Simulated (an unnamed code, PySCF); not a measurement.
Process, species as SMILES: CCC(O)CC → [CH3] (CH3) + [CH2]C(O)CC (the C-C bond at the site shown breaks; other sites are not compared here)
Structures are relaxed separately at B3LYP-D3(BJ)/def2-TZVP in the unnamed code, one conformer each, not searched for the lowest. Frequencies are from PySCF.

Property: bond dissociation energy (0 K, with B3LYP-D3(BJ) harmonic zero-point energies), in kcal/mol. Valence correlation only, unless marked. UHF or UKS for open shells. Spin-orbit coupling is left out. No relativistic terms. CBS(X,Y): correlation extrapolated as X^-3; Hartree-Fock from the larger set.

| level | program | bond dissociation energy (kcal/mol) |
|---|---|---|
| SVWN5/def2-TZVPD | unnamed code | 104.0 |
| PBE-D3(BJ)/def2-TZVPD | unnamed code + dftd3 | 86.5 |
| PBE0-D3(BJ)/def2-TZVPD | unnamed code + dftd3 | 85.7 |
| MP2/6-31G | unnamed code | 81.1 |

Task: Predict the CCSD(T)/CBS(cc-pVTZ,cc-pVQZ) result (unnamed code).

Result: 88.2 kcal/mol
